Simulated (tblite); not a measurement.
Species: C5H10Se.
SMILES with atom numbers: `[CH2:1]=[CH:2][CH2:3][C@@H:4]([CH3:5])[SeH:6]` (hydrogens: H7, H8 on C1; H9 on C2; H10, H11 on C3; H12 on C4; H13, H14, H15 on C5; H16 on Se6)

Computed with GFN2-xTB (tblite), gas phase: nudged elastic band of 9 images (0 to 8), spring 0.2 eV/Å², climbing image at the end, force threshold 0.05 eV/Å. No saddle search or frequency run followed, so the top image need not be a first-order saddle, and its height can exceed the method's true barrier by a kcal/mol or more.

The band describes a rotation about C3–C4 (allylic carbon, sp3 carbon bound to selenium), followed by the dihedral C2–C3–C4–Se6, from the optimised start (-59°) to a second optimised geometry at 59°.

Task: Give the energy profile along the converged band.

Result: 
```json
{"image": "0", "dihedral (°)": "-59", "E (eV)": "0.000", "C3–C4 (Å)": "1.527", "C2···Se6 (Å)": "3.21", "largest true force (eV/Å)": "0.01"}
{"image": "1", "dihedral (°)": "-45", "E (eV)": "0.019", "C3–C4 (Å)": "1.528", "C2···Se6 (Å)": "3.11", "largest true force (eV/Å)": "0.02"}
{"image": "2", "dihedral (°)": "-31", "E (eV)": "0.063", "C3–C4 (Å)": "1.532", "C2···Se6 (Å)": "3.02", "largest true force (eV/Å)": "0.03"}
{"image": "3", "dihedral (°)": "-16", "E (eV)": "0.113", "C3–C4 (Å)": "1.538", "C2···Se6 (Å)": "2.95", "largest true force (eV/Å)": "0.03"}
{"image": "4", "dihedral (°)": "0", "E (eV)": "0.141", "C3–C4 (Å)": "1.541", "C2···Se6 (Å)": "2.91", "largest true force (eV/Å)": "0.04"}
{"image": "5", "dihedral (°)": "16", "E (eV)": "0.123", "C3–C4 (Å)": "1.540", "C2···Se6 (Å)": "2.91", "largest true force (eV/Å)": "0.04"}
{"image": "6", "dihedral (°)": "32", "E (eV)": "0.073", "C3–C4 (Å)": "1.535", "C2···Se6 (Å)": "2.95", "largest true force (eV/Å)": "0.05"}
{"image": "7", "dihedral (°)": "49", "E (eV)": "0.031", "C3–C4 (Å)": "1.530", "C2···Se6 (Å)": "3.08", "largest true force (eV/Å)": "0.05"}
{"image": "8", "dihedral (°)": "59", "E (eV)": "0.007", "C3–C4 (Å)": "1.530", "C2···Se6 (Å)": "3.19", "largest true force (eV/Å)": "0.01"}
```

Barriers of this band. The top is image 4 at 0°: 0.141 eV forward and 0.134 eV back; the end lies 0.007 eV above the start. The central bond is 0.014 Å longer at the top than at the start.

Other torsions move too; by image: C1–C2–C3–C4 (-117, -116, -116, -116, -116, -118, -120, -119, -101°).

Task: What rate follows at 298 K for crossing this barrier forward?

Result: Taking the electronic barrier for the free energy of activation (no zero-point or entropy terms, transmission 1), rate = (kT/h)·exp(−ΔE/kT) ≈ 3 × 10^10 s⁻¹, whose inverse is 4 × 10^-11 s. An error of 1 kcal/mol in the barrier changes this by a factor of 5, and the method and the loose band can each miss by that much or more.

Task: How would the two end points share their population at 298 K, from these energies alone?

Result: exp(−ΔE/kT) with ΔE = 0.007 eV gives 0.76 for the higher one (end) against 1 for the lower, without vibrational, rotational or degeneracy terms. GFN2-xTB can put conformers this close in the wrong order.

The cost below is that of the whole band run. Hardware: one thread of an Intel Xeon Platinum 8488C, no GPU, shared host with 192 logical CPUs at a one-minute load of 54. Cost: 3.9 s wall, 0.19 GiB resident at most.
